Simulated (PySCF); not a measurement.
Mean harmonic wavenumber (cm⁻¹) of eight silicon and germanium compounds: PBE-D3(BJ) beside B3LYP-D3(BJ), computed with PySCF for isolated molecules in the bases named; differences from unrounded values. The eight are the first of their class met in an unordered collection, after screening for sound electronic states; none was chosen by its value. Each level has its own optimised geometry.

```
molecule                                                    basis  B3LYP-D3(BJ)  PBE-D3(BJ)  difference
-------------------------------------------------------  --------  ------------  ----------  ----------
C3H5FOSi, SMILES C1CO[Si@H](C=1)F                        def2-SVP          1259           …           …
C3H9FSi2, SMILES [SiH3]/C(C[SiH3])=C/F                   def2-SVP          1159        1123         -36
Si(H)(Br)(NH2)2 (BrH₅N₂Si), SMILES N[SiH](N)Br           def2-SVP          1302           …           …
C3H10ClNSi, SMILES CN[C@@H](C)[SiH2]Cl                   def2-SVP          1351        1313         -38
Si(F)(OH)2(SeH) (FH3O2SeSi), SMILES O[Si](O)(F)[SeH]     def2-SVP           971         945         -26
Si(F)(Cl)(OMe)(NH2) (CH5ClFNOSi), SMILES F[Si](N)(OC)Cl  def2-SVP          1198           …           …
Si(Me)2(OH)2 (C₂H₈O₂Si), SMILES [Si](O)(C)(C)O           def2-SVP          1343        1312         -32
GeHFBr₂, SMILES [F][GeH]([Br])[Br]                       def2-SVP           598         579         -19
```

**Question.** Some entries are withheld; supply them. (An estimate is asked for; the answer gives what the named calculation found.)

**Answer.** 
- C3H5FOSi, SMILES C1CO[Si@H](C=1)F, PBE-D3(BJ): 1221
- C3H5FOSi, SMILES C1CO[Si@H](C=1)F, difference: -38
- Si(F)(Cl)(OMe)(NH2) (CH5ClFNOSi), SMILES F[Si](N)(OC)Cl, PBE-D3(BJ): 1167
- Si(F)(Cl)(OMe)(NH2) (CH5ClFNOSi), SMILES F[Si](N)(OC)Cl, difference: -31
- Si(H)(Br)(NH2)2 (BrH₅N₂Si), SMILES N[SiH](N)Br, PBE-D3(BJ): 1271
- Si(H)(Br)(NH2)2 (BrH₅N₂Si), SMILES N[SiH](N)Br, difference: -31

PBE-D3(BJ) lies below B3LYP-D3(BJ) in 8 and above it in 0 of the eight; the mean signed difference is -31 and the largest -38 cm⁻¹.
